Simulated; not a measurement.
Relaxation of Ca tetraazaporphyrin (C₁₆H₈CaN₈) with RKS PBE-D4/def2-SVP.

```sh
$ dft run in.yaml --threads 4 --pin off --events-out ev --progress --plain --max-ram 46080MiB --backend cuda --devices 0, --max-vram 37GiB
```

```yaml
crystal:
  periodic: [false, false, false]
  atoms:
    - {symbol: C, position_ang: [4.295700, 0.153000, -0.031400]}
    - {symbol: C, position_ang: [3.992200, 1.544600, -0.015800]}
    - {symbol: C, position_ang: [2.623700, 1.704300, -0.024500]}
    - {symbol: N, position_ang: [1.923700, 2.920100, -0.030400]}
    - {symbol: C, position_ang: [0.536300, 3.072400, -0.022700]}
    - {symbol: C, position_ang: [-0.159200, 4.299300, -0.033300]}
    - {symbol: C, position_ang: [-1.525300, 4.007700, -0.018900]}
    - {symbol: C, position_ang: [-1.694600, 2.630300, -0.023200]}
    - {symbol: N, position_ang: [-2.920400, 1.937000, -0.006700]}
    - {symbol: C, position_ang: [-3.096700, 0.522300, -0.042300]}
    - {symbol: C, position_ang: [-4.285400, -0.156900, -0.016500]}
    - {symbol: C, position_ang: [-4.009400, -1.524500, -0.024400]}
    - {symbol: C, position_ang: [-2.628700, -1.687800, -0.038600]}
    - {symbol: N, position_ang: [-1.933400, -2.907900, -0.009300]}
    - {symbol: C, position_ang: [-0.547200, -3.091100, -0.032900]}
    - {symbol: C, position_ang: [0.167900, -4.296200, -0.014000]}
    - {symbol: C, position_ang: [1.507800, -4.005300, -0.016900]}
    - {symbol: C, position_ang: [1.682300, -2.625400, -0.015100]}
    - {symbol: N, position_ang: [2.911200, -1.919200, -0.003500]}
    - {symbol: C, position_ang: [3.083000, -0.542400, -0.035000]}
    - {symbol: N, position_ang: [2.042400, 0.410800, -0.029100]}
    - {symbol: N, position_ang: [0.411700, -2.029400, -0.037900]}
    - {symbol: N, position_ang: [-2.051200, -0.437100, -0.015300]}
    - {symbol: N, position_ang: [-0.412000, 2.051000, -0.027400]}
    - {symbol: H, position_ang: [5.276600, -0.272700, -0.028100]}
    - {symbol: H, position_ang: [4.746500, 2.304600, -0.009600]}
    - {symbol: H, position_ang: [0.290000, 5.284200, -0.030100]}
    - {symbol: H, position_ang: [-2.327000, 4.760800, -0.028200]}
    - {symbol: H, position_ang: [-5.291700, 0.276100, -0.036300]}
    - {symbol: H, position_ang: [-4.757200, -2.302100, -0.035700]}
    - {symbol: H, position_ang: [-0.272100, -5.286800, -0.025800]}
    - {symbol: H, position_ang: [2.311700, -4.754200, -0.026700]}
    - {symbol: Ca, position_ang: [-0.004300, -0.007000, 0.866000]}
basis:
  gaussian: {orbitals: def2-SVP}
hamiltonian: {xc: pbe, dispersion: d4}
scf: {lower_state_search: "off"}
output: {orbitals: {seedname: orbitals}}
relax: {f_tol: 0.03, max_steps: 70}
```

Run time 16 s (4 threads of AMD EPYC 7R13 on a shared host and a share (37 GiB) of an NVIDIA H100 80GB HBM3), peak host memory 1.2 GiB.

Positions (Å) and forces (eV/Å) at steps 1, 2, 3, 4, 5, 6, 7 of 7:

```xyz
33
step=1 energy=-47020.0068 eV
C     4.296    0.153   -0.031    0.862    2.861    0.047
C     3.992    1.545   -0.016    3.264   -2.303   -0.118
C     2.624    1.704   -0.025   -4.884    0.025   -0.116
N     1.924    2.920   -0.030   -0.572   -1.217    0.176
C     0.536    3.072   -0.023    1.710   -2.897   -0.242
C    -0.159    4.299   -0.033   -1.540    1.212    0.081
C    -1.525    4.008   -0.019    0.434    3.357   -0.113
C    -1.695    2.630   -0.023   -0.553   -4.616    0.030
N    -2.920    1.937   -0.007    1.218   -1.202   -0.209
C    -3.097    0.522   -0.042    5.003    3.056    0.416
C    -4.285   -0.157   -0.017   -3.232   -1.889   -0.210
C    -4.009   -1.524   -0.024   -2.620    0.738   -0.071
C    -2.629   -1.688   -0.039    4.167   -1.015    0.271
N    -1.933   -2.908   -0.009    0.861    0.679   -0.207
C    -0.547   -3.091   -0.033   -1.856    4.266    0.109
C     0.168   -4.296   -0.014    0.395   -1.747   -0.108
C     1.508   -4.005   -0.017    0.731   -2.877    0.028
C     1.682   -2.625   -0.015    0.610    4.913   -0.168
N     2.911   -1.919   -0.004   -1.293    0.015   -0.126
C     3.083   -0.542   -0.035   -3.788   -1.462    0.136
N     2.042    0.411   -0.029    0.283    0.294    0.178
N     0.412   -2.029   -0.038   -0.117   -1.037    0.204
N    -2.051   -0.437   -0.015   -0.079    0.924   -0.143
N    -0.412    2.051   -0.027   -0.172   -0.218    0.263
H     5.277   -0.273   -0.028    0.920   -0.449   -0.027
H     4.747    2.305   -0.010    0.534    0.855   -0.019
H     0.290    5.284   -0.030    0.230    0.453   -0.045
H    -2.327    4.761   -0.028   -0.008   -0.134    0.006
H    -5.292    0.276   -0.036    0.003    0.125    0.026
H    -4.757   -2.302   -0.036   -0.359   -0.568   -0.008
H    -0.272   -5.287   -0.026   -0.216   -0.415    0.003
H     2.312   -4.754   -0.027    0.044    0.101    0.012
Ca   -0.004   -0.007    0.866    0.021    0.171   -0.058
33
step=2 energy=-47021.7563 eV
C     4.247    0.156   -0.046    0.469    1.300   -0.143
C     3.961    1.520   -0.052    1.505   -1.039   -0.087
C     2.543    1.658    0.002   -2.183    0.256    0.103
N     1.882    2.853   -0.003   -0.219   -0.582   -0.075
C     0.526    2.983   -0.009    0.980   -1.141    0.301
C    -0.161    4.251   -0.047   -0.763    0.512   -0.216
C    -1.515    3.971   -0.052    0.374    1.358   -0.074
C    -1.661    2.548    0.007   -0.432   -1.916    0.110
N    -2.862    1.899    0.013    0.602   -0.739    0.020
C    -3.000    0.531    0.023    1.925    1.470   -0.239
C    -4.247   -0.152   -0.058   -1.170   -1.008   -0.005
C    -3.972   -1.510   -0.053   -1.119    0.550   -0.116
C    -2.547   -1.648    0.012    1.666   -0.846   -0.114
N    -1.893   -2.852    0.005    0.260    0.472   -0.008
C    -0.542   -2.998    0.001   -0.662    1.863    0.097
C     0.159   -4.252   -0.052    0.385   -0.702   -0.021
C     1.505   -3.968   -0.037    0.018   -1.273   -0.268
C     1.650   -2.545   -0.010    0.435    2.125    0.318
N     2.853   -1.886   -0.006   -0.676   -0.017   -0.036
C     2.990   -0.534    0.002   -1.581   -0.828    0.100
N     1.951    0.394    0.058    1.099    0.344   -0.060
N     0.396   -1.952    0.053   -0.008   -1.220   -0.123
N    -1.961   -0.404    0.046   -0.795    0.379    0.300
N    -0.401    1.958    0.061   -0.309    0.774   -0.128
H     5.240   -0.293   -0.101    0.085   -0.213   -0.008
H     4.711    2.312   -0.107   -0.095    0.277   -0.009
H     0.306    5.239   -0.097    0.135   -0.001   -0.015
H    -2.327    4.710   -0.104   -0.046   -0.182    0.007
H    -5.245    0.300   -0.127    0.124    0.144    0.021
H    -4.713   -2.313   -0.119    0.087   -0.190    0.001
H    -0.302   -5.243   -0.104   -0.125   -0.013    0.004
H     2.320   -4.703   -0.078    0.056    0.152   -0.013
Ca   -0.005    0.003    1.060   -0.020   -0.064    0.374
33
step=3 energy=-47022.2023 eV
C     4.234    0.161   -0.102    0.003   -0.061   -0.039
C     3.963    1.507   -0.101   -0.062   -0.025   -0.051
C     2.506    1.645    0.053    0.317    0.028    0.116
N     1.869    2.825    0.006   -0.063   -0.141    0.092
C     0.534    2.952    0.049   -0.203    0.233    0.049
C    -0.165    4.236   -0.108    0.029    0.036   -0.019
C    -1.511    3.965   -0.099    0.031   -0.046   -0.035
C    -1.650    2.508    0.053    0.116    0.331    0.129
N    -2.828    1.871    0.018    0.066   -0.056    0.034
C    -2.956    0.537    0.053   -0.222   -0.196    0.140
C    -4.239   -0.159   -0.107   -0.033   -0.031   -0.055
C    -3.965   -1.505   -0.115   -0.034    0.035   -0.013
C    -2.511   -1.645    0.049   -0.282    0.090    0.087
N    -1.873   -2.824    0.010    0.053    0.114    0.057
C    -0.538   -2.947    0.050    0.135   -0.274    0.120
C     0.157   -4.234   -0.095    0.015   -0.051   -0.057
C     1.503   -3.963   -0.101   -0.069    0.054    0.003
C     1.641   -2.506    0.052   -0.027   -0.349    0.043
N     2.821   -1.871    0.011   -0.086    0.126    0.075
C     2.947   -0.536    0.053    0.291    0.208    0.129
N     1.956    0.399    0.215   -0.196   -0.059   -0.197
N     0.394   -1.953    0.198   -0.001    0.187   -0.117
N    -1.963   -0.397    0.210    0.195    0.006   -0.163
N    -0.400    1.958    0.202    0.019   -0.182   -0.130
H     5.190   -0.368   -0.200    0.007    0.089   -0.064
H     4.643    2.362   -0.199    0.023   -0.066   -0.063
H     0.356    5.196   -0.211   -0.066   -0.007   -0.051
H    -2.364    4.648   -0.189    0.046    0.021   -0.074
H    -5.199    0.362   -0.204   -0.004   -0.062   -0.072
H    -4.647   -2.358   -0.223   -0.010    0.057   -0.055
H    -0.371   -5.192   -0.183    0.089    0.013   -0.072
H     2.359   -4.644   -0.198   -0.071   -0.014   -0.053
Ca   -0.004    0.002    1.235   -0.006   -0.009    0.304
33
step=4 energy=-47022.2653 eV
C     4.223    0.160   -0.127   -0.002   -0.038    0.002
C     3.949    1.503   -0.129    0.002    0.043    0.011
C     2.506    1.642    0.089   -0.106    0.023    0.028
N     1.861    2.816    0.043    0.047    0.072    0.029
C     0.528    2.951    0.087    0.093   -0.074    0.055
C    -0.163    4.227   -0.127    0.034   -0.015    0.009
C    -1.505    3.955   -0.124   -0.041   -0.014   -0.002
C    -1.644    2.511    0.092   -0.051   -0.117    0.001
N    -2.819    1.866    0.045   -0.082    0.041    0.058
C    -2.955    0.532    0.090    0.095    0.105    0.007
C    -4.229   -0.158   -0.133    0.007    0.040    0.005
C    -3.957   -1.500   -0.134    0.010   -0.036    0.000
C    -2.514   -1.639    0.086    0.122   -0.049    0.033
N    -1.869   -2.814    0.042   -0.043   -0.069    0.049
C    -0.535   -2.950    0.090   -0.068    0.087    0.010
C     0.156   -4.226   -0.122   -0.045    0.013    0.005
C     1.498   -3.953   -0.122    0.047   -0.002    0.001
C     1.638   -2.508    0.089    0.031    0.110    0.040
N     2.813   -1.863    0.045    0.054   -0.068    0.042
C     2.948   -0.530    0.090   -0.104   -0.082    0.022
N     1.949    0.397    0.268    0.137    0.031    0.008
N     0.394   -1.950    0.263    0.013   -0.120    0.019
N    -1.956   -0.396    0.267   -0.135   -0.022    0.015
N    -0.400    1.952    0.265   -0.020    0.136    0.012
H     5.176   -0.357   -0.275    0.048   -0.001   -0.050
H     4.627    2.350   -0.276    0.039    0.029   -0.054
H     0.354    5.182   -0.272    0.007    0.046   -0.055
H    -2.352    4.633   -0.271   -0.026    0.039   -0.044
H    -5.182    0.359   -0.284   -0.050    0.005   -0.046
H    -4.634   -2.347   -0.286   -0.042   -0.028   -0.050
H    -0.361   -5.180   -0.266    0.003   -0.043   -0.048
H     2.345   -4.632   -0.264    0.023   -0.035   -0.053
Ca   -0.004    0.001    1.343    0.004   -0.009   -0.059
33
step=5 energy=-47022.2959 eV
C     4.213    0.158   -0.163    0.019    0.018    0.010
C     3.940    1.501   -0.164    0.031   -0.007    0.013
C     2.512    1.647    0.142   -0.021   -0.054    0.031
N     1.862    2.818    0.089    0.029    0.043   -0.024
C     0.530    2.959    0.142   -0.031   -0.036    0.039
C    -0.160    4.218   -0.162   -0.020    0.013    0.014
C    -1.503    3.945   -0.161    0.005    0.027    0.008
C    -1.649    2.517    0.143    0.043   -0.023    0.019
N    -2.820    1.867    0.088   -0.049    0.026   -0.013
C    -2.962    0.535    0.141    0.040   -0.025    0.018
C    -4.219   -0.156   -0.169   -0.019   -0.015    0.012
C    -3.947   -1.499   -0.169   -0.028    0.007    0.010
C    -2.520   -1.644    0.140    0.027    0.043    0.028
N    -1.870   -2.816    0.088   -0.028   -0.042   -0.016
C    -0.537   -2.957    0.143    0.040    0.040    0.024
C     0.154   -4.216   -0.158    0.016   -0.016    0.010
C     1.497   -3.943   -0.158   -0.006   -0.032    0.011
C     1.642   -2.515    0.143   -0.051    0.024    0.033
N     2.814   -1.865    0.090    0.038   -0.037   -0.019
C     2.955   -0.533    0.143   -0.046    0.035    0.028
N     1.975    0.403    0.377   -0.214   -0.041    0.054
N     0.398   -1.977    0.375   -0.050    0.224    0.061
N    -1.983   -0.401    0.376    0.213    0.044    0.061
N    -0.405    1.980    0.375    0.050   -0.215    0.058
H     5.159   -0.347   -0.383    0.025   -0.051   -0.029
H     4.614    2.335   -0.384    0.001    0.061   -0.031
H     0.345    5.164   -0.380    0.051    0.024   -0.032
H    -2.337    4.620   -0.380   -0.058    0.002   -0.027
H    -5.165    0.350   -0.392   -0.022    0.051   -0.026
H    -4.620   -2.333   -0.392    0.001   -0.055   -0.028
H    -0.352   -5.163   -0.375   -0.049   -0.025   -0.029
H     2.331   -4.619   -0.374    0.058   -0.003   -0.031
Ca   -0.004    0.001    1.446    0.002   -0.003   -0.236
33
step=6 energy=-47022.3051 eV
C     4.208    0.156   -0.164   -0.008   -0.002    0.002
C     3.935    1.500   -0.165   -0.009   -0.001    0.001
C     2.509    1.643    0.153    0.012    0.009   -0.013
N     1.861    2.815    0.097    0.033    0.050   -0.005
C     0.529    2.955    0.153    0.003    0.015   -0.014
C    -0.159    4.213   -0.164    0.002   -0.008    0.001
C    -1.503    3.940   -0.165    0.002   -0.008    0.004
C    -1.646    2.514    0.152   -0.008    0.011   -0.016
N    -2.818    1.865    0.095   -0.050    0.032   -0.006
C    -2.958    0.533    0.151   -0.014    0.004   -0.015
C    -4.214   -0.154   -0.170    0.008    0.001    0.003
C    -3.942   -1.498   -0.170    0.008    0.002    0.001
C    -2.516   -1.641    0.151   -0.011   -0.009   -0.013
N    -1.868   -2.813    0.096   -0.034   -0.050   -0.005
C    -0.536   -2.953    0.154   -0.004   -0.014   -0.013
C     0.152   -4.211   -0.161   -0.001    0.008    0.001
C     1.496   -3.938   -0.161   -0.002    0.008    0.003
C     1.639   -2.512    0.155    0.009   -0.011   -0.015
N     2.811   -1.863    0.099    0.051   -0.034   -0.005
C     2.951   -0.531    0.154    0.013   -0.004   -0.014
N     1.970    0.402    0.391   -0.070   -0.015    0.030
N     0.397   -1.973    0.391   -0.014    0.071    0.030
N    -1.978   -0.400    0.389    0.070    0.014    0.030
N    -0.404    1.975    0.389    0.014   -0.071    0.032
H     5.145   -0.359   -0.402    0.006   -0.006   -0.003
H     4.598    2.340   -0.403    0.003    0.008   -0.003
H     0.356    5.151   -0.400    0.007    0.006   -0.004
H    -2.343    4.603   -0.401   -0.008    0.003   -0.003
H    -5.152    0.361   -0.409   -0.006    0.006   -0.003
H    -4.604   -2.338   -0.408   -0.003   -0.008   -0.003
H    -0.363   -5.149   -0.398   -0.007   -0.006   -0.003
H     2.336   -4.601   -0.396    0.009   -0.003   -0.003
Ca   -0.004    0.001    1.443    0.000    0.000    0.020
33
step=7 energy=-47022.3061 eV
C     4.203    0.155   -0.168    0.013    0.010   -0.003
C     3.930    1.499   -0.168    0.016   -0.004   -0.002
C     2.507    1.643    0.158    0.005   -0.023    0.006
N     1.862    2.817    0.101   -0.001   -0.002   -0.004
C     0.529    2.953    0.158   -0.023   -0.003    0.007
C    -0.158    4.208   -0.168   -0.010    0.013   -0.002
C    -1.501    3.935   -0.169    0.004    0.016   -0.004
C    -1.645    2.512    0.156    0.022    0.006    0.007
N    -2.819    1.866    0.098    0.001   -0.001   -0.003
C    -2.955    0.534    0.155    0.003   -0.023    0.006
C    -4.209   -0.154   -0.173   -0.013   -0.010   -0.003
C    -3.936   -1.497   -0.173   -0.016    0.004   -0.002
C    -2.514   -1.641    0.156   -0.005    0.023    0.006
N    -1.869   -2.815    0.100    0.001    0.002   -0.004
C    -0.536   -2.951    0.159    0.024    0.004    0.005
C     0.151   -4.206   -0.166    0.010   -0.013   -0.002
C     1.495   -3.933   -0.165   -0.004   -0.016   -0.004
C     1.638   -2.510    0.160   -0.022   -0.006    0.008
N     2.812   -1.864    0.103   -0.002    0.001   -0.004
C     2.948   -0.532    0.159   -0.003    0.023    0.007
N     1.968    0.401    0.403    0.004    0.001   -0.001
N     0.396   -1.970    0.402    0.001   -0.004   -0.001
N    -1.975   -0.399    0.401   -0.004   -0.001   -0.001
N    -0.404    1.972    0.401   -0.001    0.004   -0.002
H     5.138   -0.361   -0.411    0.003   -0.004   -0.002
H     4.590    2.339   -0.413    0.001    0.005   -0.002
H     0.358    5.144   -0.411    0.004    0.003   -0.002
H    -2.341    4.596   -0.412   -0.005    0.001   -0.002
H    -5.145    0.362   -0.419   -0.003    0.004   -0.002
H    -4.596   -2.337   -0.418   -0.001   -0.005   -0.002
H    -0.364   -5.142   -0.409   -0.004   -0.003   -0.002
H     2.335   -4.594   -0.407    0.005   -0.001   -0.002
Ca   -0.004    0.001    1.461    0.000    0.000    0.003
```
